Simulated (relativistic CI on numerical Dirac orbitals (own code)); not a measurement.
## Lr⁹⁹⁺: computed level list

Method of calculation: Dirac-Coulomb-Breit CI, orbitals from a KLI potential per configuration, model QED, unscaled Slater integrals (own radial code, finite nucleus).

Configuration list (outside the closed core 1s2): 2s2, 2s.2p, 2p2, 2p.3s, 2p.3p, 2s.3s, 2s.3p, 2s.3d, 2s.4s, 2s.4p, 2s.4d, 2s.4f, 2s.5s, 2s.5p, 3s2, 2s.5d, 2s.5f, 2s.5g, 3s.3p, 3p2. Levels of other configurations are missing.

| No. | Configuration | Term | J | E (eV) | % | Landé g | Lifetime (s) |
| --- | --- | --- | --- | --- | --- | --- | --- |
| 1 | 2s2 | 1S | 0 | 0.0 | 99 |  |  |
| 2 | 2s.2p | 3P° | 0 | 312.6 | 100 |  |  |
| 3 | 2s.2p | 3P° | 1 | 353.8 | 68 | 1.226 | 9.03e-11 |
| 4 | 2p2 | 3P | 0 | 856.7 | 66 |  | 6.21e-12 |
| 5 | 2s.2p | 3P° | 2 | 7623.2 | 100 | 1.417 | 6.11e-13 |
| 6 | 2s.2p | 1P° | 1 | 7769.9 | 68 | 1.097 | 2.24e-15 |
| 7 | 2p2 | 3P | 1 | 8086.0 | 100 | 1.436 | 2.97e-15 |
| 8 | 2p2 | 1D | 2 | 8098.7 | 66 | 1.084 | 3.07e-15 |
| 9 | 2p2 | 3P | 2 | 15433.9 | 66 | 1.257 | 1.51e-15 |
| 10 | 2p2 | 1S | 0 | 15543.4 | 67 |  | 1.44e-15 |
| 11 | 2s.3s | 3S | 1 | 24950.3 | 100 | 1.921 | 5.32e-16 |
| 12 | 2s.3s | 1S | 0 | 25017.1 | 99 |  | 6.31e-16 |
| 13 | 2s.3p | 3P° | 1 | 25083.5 | 66 | 1.253 | 4.02e-16 |
| 14 | 2s.3p | 3P° | 0 | 25089.8 | 100 |  | 4.16e-14 |
| 15 | 2p.3s | 3P° | 0 | 25322.1 | 100 |  | 6.84e-16 |
| 16 | 2p.3s | 3P° | 1 | 25325.2 | 66 | 1.254 | 5.86e-16 |
| 17 | 2p.3p | 3D | 1 | 25392.3 | 74 | 0.585 | 2.60e-16 |
| 18 | 2p.3p | 3P | 0 | 25501.9 | 66 |  | 2.53e-16 |
| 19 | 2s.3p | 3P° | 2 | 27260.3 | 100 | 1.448 | 1.20e-14 |
| 20 | 2s.3p | 1P° | 1 | 27272.4 | 67 | 1.153 | 5.15e-16 |
| 21 | 2s.3d | 3D | 1 | 27305.9 | 100 | 0.487 | 1.27e-16 |
| 22 | 2s.3d | 3D | 2 | 27308.9 | 63 | 1.051 | 1.21e-16 |
| 23 | 2p.3p | 3D | 2 | 27608.9 | 50 | 1.113 | 7.85e-16 |
| 24 | 2p.3p | 3P | 1 | 27611.9 | 49 | 1.486 | 7.10e-16 |
| 25 | 2s.3d | 3D | 3 | 27797.2 | 100 | 1.289 | 1.54e-16 |
| 26 | 2s.3d | 1D | 2 | 27822.0 | 62 | 1.046 | 1.53e-16 |
| 27 | 2p.3s | 3P° | 2 | 32707.0 | 100 | 1.433 | 7.00e-16 |
| 28 | 2p.3s | 1P° | 1 | 32722.3 | 67 | 1.085 | 4.14e-16 |
| 29 | 2p.3p | 3D | 2 | 32819.3 | 49 | 1.100 | 2.45e-16 |
| 30 | 2p.3p | 3P | 1 | 32820.6 | 50 | 1.417 | 2.43e-16 |
| 31 | 2s.4s | 3S | 1 | 33306.9 | 100 | 1.932 | 8.88e-16 |
| 32 | 2s.4s | 1S | 0 | 33329.7 | 100 |  | 8.97e-16 |
| 33 | 2s.4p | 3P° | 1 | 33357.9 | 67 | 1.265 | 6.30e-16 |
| 34 | 2s.4p | 3P° | 0 | 33359.6 | 100 |  | 1.65e-15 |
| 35 | 2s.4p | 3P° | 2 | 34258.9 | 100 | 1.458 | 4.77e-15 |
| 36 | 2s.4p | 1P° | 1 | 34263.1 | 67 | 1.172 | 8.21e-16 |
| 37 | 2s.4d | 3D | 1 | 34276.5 | 100 | 0.504 | 2.83e-16 |
| 38 | 2s.4d | 3D | 2 | 34278.0 | 62 | 1.062 | 2.81e-16 |
| 39 | 2s.4d | 3D | 3 | 34486.8 | 100 | 1.300 | 3.53e-16 |
| 40 | 2s.4d | 1D | 2 | 34495.6 | 62 | 1.062 | 3.46e-16 |
| 41 | 2s.4f | 3F° | 3 | 34496.9 | 58 | 1.015 | 6.52e-16 |
| 42 | 2s.4f | 3F° | 2 | 34498.5 | 100 | 0.665 | 6.51e-16 |
| 43 | 2s.4f | 3F° | 4 | 34595.4 | 100 | 1.221 | 6.96e-16 |
| 44 | 2s.4f | 1F° | 3 | 34597.8 | 58 | 1.030 | 6.98e-16 |
| 45 | 2p.3p | 3D | 3 | 34973.0 | 100 | 1.280 | 5.62e-16 |
| 46 | 2p.3p | 1P | 1 | 34975.5 | 55 | 1.283 | 5.57e-16 |
| 47 | 2p.3p | 3P | 2 | 35024.7 | 66 | 1.278 | 5.51e-16 |
| 48 | 2p.3p | 1S | 0 | 35072.2 | 67 |  | 5.34e-16 |
| 49 | 2s.5s | 3S | 1 | 37019.6 | 100 | 1.937 | 1.44e-15 |
| 50 | 2s.5s | 1S | 0 | 37030.7 | 100 |  | 1.45e-15 |
| 51 | 2s.5p | 3P° | 1 | 37044.3 | 67 | 1.269 | 1.05e-15 |
| 52 | 2s.5p | 3P° | 0 | 37045.3 | 100 |  | 2.12e-15 |
| 53 | 2s.5p | 3P° | 2 | 37497.9 | 100 | 1.464 | 5.56e-15 |
| 54 | 2s.5p | 1P° | 1 | 37499.7 | 67 | 1.180 | 1.36e-15 |
| 55 | 2s.5d | 3D | 1 | 37506.6 | 100 | 0.513 | 5.41e-16 |
| 56 | 2s.5d | 3D | 2 | 37507.3 | 62 | 1.066 | 5.39e-16 |
| 57 | 2s.5d | 3D | 3 | 37614.5 | 100 | 1.306 | 6.76e-16 |
| 58 | 2s.5d | 1D | 2 | 37618.8 | 62 | 1.069 | 6.67e-16 |
| 59 | 2s.5f | 3F° | 3 | 37619.6 | 58 | 1.020 | 1.23e-15 |
| 60 | 2s.5f | 3F° | 2 | 37620.3 | 100 | 0.672 | 1.23e-15 |
| 61 | 2s.5f | 3F° | 4 | 37670.2 | 100 | 1.227 | 1.32e-15 |
| 62 | 2s.5g | 3G | 4 | 37671.0 | 56 | 1.004 | 2.22e-15 |
| 63 | 2s.5f | 1F° | 3 | 37671.6 | 58 | 1.037 | 1.32e-15 |
| 64 | 2s.5g | 3G | 3 | 37671.6 | 100 | 0.751 | 2.22e-15 |
| 65 | 2s.5g | 3G | 5 | 37700.8 | 100 | 1.179 | 2.29e-15 |
| 66 | 2s.5g | 1G | 4 | 37701.3 | 56 | 1.022 | 2.29e-15 |

Energies count from the lowest computed level; ° marks odd parity; lifetimes are radiative, by E1, M1, E2, M2 decay to levels of this space only; some are left blank where a channel outside the calculation adds to the decay or the decay crosses a small, uncertain gap.

The mean weight of the leading LS term, summed over parents, in these 66 levels is 80 %, and that of the leading jj configuration (from the same eigenvectors) 100 %, so jj coupling describes them better and the LS labels are nominal.

At this charge energies of transitions that change n are usually good to better than 1 %, and those within a shell (Δn = 0) to a few per cent.

LS names give the leading component of a level, which can be under half, so a name can repeat, a term be missing and a line seem to break the LS rules.

The calculation behind this took 2 s on one thread (processor not recorded).
